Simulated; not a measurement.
`C[Se][SiH2]O` + `CBCO` → `CBCOC` + `O[SiH2][SeH]`  (substitution at a C–Se bond)

Isolated molecules relaxed with PBE0-D4/def2-TZVP; ΔE leaves out vibrations. CCSD(T)/CBS is the MP2 limit (def2-TZVPP, def2-QZVPP) plus CCSD(T) − MP2 in def2-TZVPP, frozen cores. Functionals use def2-TZVPP. B3LYP here is the variant with VWN-RPA as its local correlation; programs differ in this. For Se outer-core shells are correlated without core-valence functions, which leaves a few kJ/mol of doubt a bond. Scalar relativity is left out up to krypton. Each species was taken in one conformer, which may not be the lowest.

```tsv
level	ΔE (kJ/mol)	difference from CCSD(T)/CBS
PBE-D4	24.1	-1.6
B3LYP-D4	20.2	-5.5
PBE	22.8	-2.9
r2SCAN	21.0	-4.7
HF/def2-TZVPP	11.5	-14.2
MP2/def2-TZVPP	28.3	2.6
SCS-MP2/def2-TZVPP	24.1	-1.6
CCSD/def2-TZVPP	21.3	-4.4
HF/def2-QZVPP	11.7	-14.0
CCSD/CBS(def2)	24.4	-1.3
CCSD(T)/CBS	25.7	0
```

Largest T1 diagnostic among the species: 0.010.

In def2-TZVPP, CCSD(T) changes the Hartree–Fock value by +11.1 kJ/mol (the triples alone add +1.3 kJ/mol) and MP2 changes it by +16.8 kJ/mol.

CCSD(T)/CBS has its own doubt, a few kJ/mol and more with outer-core shells, so smaller differences from it don't rank the levels.

Wall-clock times of runs on species here (7 to 14 atoms): PBE-D4/def2-TZVPP single point (4 runs), 2 to 2.8 s each; CCSD(T)/def2-TZVPP single point (4 runs), 59 s to 3.1 min each. They ran on 2 to 4 threads of Arm Neoverse V1 or Arm Neoverse V2. The hosts were shared, so the times are rough. The program was a development build.
